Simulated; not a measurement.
Problem. Species: Po. Configuration: [Hg] 6p4 (the NIST ground configuration). All-electron calculation, Dirac Kohn-Sham, LDA (Slater exchange, Perdew-Wang correlation), spin-unpolarised, spherical densities, finite nucleus; open shells fill j = l - 1/2 first; Fermi nuclear charge, rms radius 5.5628 fm. Program: a radial shooting solver on a logarithmic mesh with Libxc functionals. Some entries of the table are withheld. Estimate them.

| orbital | occ. | eigenvalue (hartree) | <r^2> (bohr^2) |
|---|---|---|---|
| 1s1/2 | 2 | -3416.311 | (1) |
| 2s1/2 | 2 | -616.1101 | 0.005025 |
| 2p1/2 | 2 | -592.7242 | (2) |
| 2p3/2 | 4 | -502.5593 | (3) |
| 3s1/2 | 2 | -149.4796 | 0.03254 |
| 3p1/2 | 2 | -138.7968 | 0.02947 |
| 3p3/2 | 4 | -118.5439 | 0.03576 |
| 3d3/2 | 4 | -100.9052 | 0.02717 |
| 3d5/2 | 6 | -96.62421 | 0.02886 |
| 4s1/2 | 2 | -34.70926 | 0.1549 |
| 4p1/2 | 2 | -30.02964 | 0.1564 |
| 4p3/2 | 4 | -24.99562 | 0.1870 |
| 4d3/2 | 4 | (4) | 0.1923 |
| 4d5/2 | 6 | (5) | 0.2027 |
| 4f5/2 | 6 | -6.45132 | (6) |
| 5s1/2 | 2 | -6.27467 | 0.7343 |
| 4f7/2 | 8 | -6.23147 | (7) |
| 5p1/2 | 2 | -4.61862 | (8) |
| 5p3/2 | 4 | -3.61220 | (9) |
| 5d3/2 | 4 | -1.27553 | (10) |
| 5d5/2 | 6 | -1.14845 | (11) |
| 6s1/2 | 2 | -0.61363 | 4.806 |
| 6p1/2 | 2 | -0.27009 | 7.498 |
| 6p3/2 | 2 | -0.18115 | 10.23 |

Solution. 
(1) 1s1/2 <r^2> (bohr^2): 0.0003362
(2) 2p1/2 <r^2> (bohr^2): 0.003519
(3) 2p3/2 <r^2> (bohr^2): 0.004697
(4) 4d3/2 eigenvalue (hartree): -17.34856
(5) 4d5/2 eigenvalue (hartree): -16.40892
(6) 4f5/2 <r^2> (bohr^2): 0.2163
(7) 4f7/2 <r^2> (bohr^2): 0.2223
(8) 5p1/2 <r^2> (bohr^2): 0.8303
(9) 5p3/2 <r^2> (bohr^2): 1.011
(10) 5d3/2 <r^2> (bohr^2): 1.537
(11) 5d5/2 <r^2> (bohr^2): 1.651

Time and hardware: the calculation behind this took 0.19 s (wall time) on one thread (processor not recorded).
